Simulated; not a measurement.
Reaction (formal exchange of groups at a B–As bond): `B[AsH]C[SiH3]` + BH₃ → `BB` + `[SiH3]C[AsH2]`

Calculated with an electronic-structure code (gas phase, PBE0-D4/def2-TZVP geometries, no zero-point term in ΔE). CBS: MP2 limit from def2 TZ/QZ plus the TZ coupled-cluster correction, frozen cores. This one scheme is used for every species. DFT in def2-TZVPP. For As outer-core shells are correlated without core-valence functions, which leaves a few kJ/mol of doubt a bond. Scalar relativity is left out up to krypton. Each species was taken in one conformer, which may not be the lowest.

| level | ΔE (eV) |
| --- | --- |
| PBE0-D4 | 0.17 |
| PBE | 0.09 |

Task: What does CCSD(T)/CBS give? (Estimate.)

Result: the program gave: +0.28 eV. The listed levels differ from it by -0.11, -0.19 eV.

Largest T1 diagnostic among the species: 0.014.

From PBE to PBE0 (25 % exact exchange), in def2-TZVPP and without D4, ΔE moves by +0.04 eV. The D4 term adds +0.06 eV with B3LYP and +0.04 eV with PBE0; it sums over pairs of atoms, weighted by their polarisabilities, and B3LYP, whose exchange is more repulsive, gets the larger term.

B3LYP here is the variant with VWN-RPA as its local correlation; programs differ in this.

CCSD(T)/CBS has its own doubt, a few kJ/mol and more with outer-core shells, so smaller differences from it don't rank the levels.

Wall times of runs on species here (4 to 12 atoms): PBE0-D4/def2-TZVPP single point (4 runs), 0.45 to 5.5 s each; CCSD(T)/def2-TZVPP single point (4 runs), 0.85 s to 2.7 min each. They ran on 2 to 4 threads of Arm Neoverse V1 or Arm Neoverse V2 (where recorded). Some hosts were shared with other jobs. The program was a development build.
